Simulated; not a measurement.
`CB/N=C(/F)[SiH3]` + `CNC` → `CBN(C)C` + `N=C(F)[SiH3]` at 400 K and 1 bar (ligand exchange at a B–N bond).

Program: an electronic-structure code. Geometries: PBE0-D4/def2-TZVP. ΔE: electronic, gas phase. CCSD(T)/CBS is the MP2 limit (def2-TZVPP, def2-QZVPP) plus CCSD(T) − MP2 in def2-TZVPP, frozen cores. Each species was taken in one conformer, which may not be the lowest.

```
           species  CCSD(T)/CBS energy (Eh)  H − E (kJ/mol)  S (J/(mol·K))
`CB/N=C(/F)[SiH3]`               -548.69181           270.5          428.8
             `CNC`               -135.00321           264.6          293.2
         `CBN(C)C`               -199.71235           383.5          373.5
    `N=C(F)[SiH3]`               -483.99849           152.6          332.0
```

H − E and S are ideal-gas, rigid-rotor, harmonic terms from PBE0-D4/def2-TZVP, for one conformer and one mirror image of each species. 1 Eh = 2625.50 kJ/mol, R = 8.31446 J/(mol·K).

By hand: ΔE, ΔH, ΔS and ΔG.

ΔE = (-199.71235) + (-483.99849) − (-548.69181) − (-135.00321) = -0.01582 Eh = -41.5 kJ/mol. Δ(H − E) = 383.5 + 152.6 − 270.5 − 264.6 = 1.0, so ΔH = -40.5 kJ/mol. ΔS = 373.5 + 332.0 − 428.8 − 293.2 = -16.5 J/(mol·K). ΔG = -40.5 − 400 × (-16.5)/1000 = -33.9 kJ/mol.

By hand: the equilibrium constant, and the temperature at which ΔG would vanish if ΔH and ΔS stayed fixed.

log₁₀ K = −ΔG/(RT ln 10) = 4.4. ΔG = 0 at ΔH/ΔS = 2455 K, though so small a ΔS makes that figure unsure.

ΔH outweighs TΔS. A doubt of 5 kJ/mol in ΔE shifts log₁₀ K by 0.7 here. Other conformers and mirror images would add mixing entropy, several J/(mol·K) or more a flexible species. Modes under 60 cm⁻¹, often nearly free rotors, make the harmonic entropy too high. These are equilibria of isolated gas molecules and say nothing of rates. Largest T1 diagnostic: 0.014 (customary marks: 0.02 for closed shells, 0.045 for open ones).

Wall-clock times of runs on species here (8 to 15 atoms): PBE0-D4/def2-TZVPP single point (4 runs), 1.8 to 11 s each on 2 to 4 threads; PBE0-D4/def2-TZVP vibrational analysis (4 runs), 67 s to 3.5 min each on 2 to 4 threads, plus one NVIDIA H100 GPU for one of the runs. The processor was Arm Neoverse V2 (where recorded). Some hosts and some GPUs were shared with other jobs. The program was a development build.
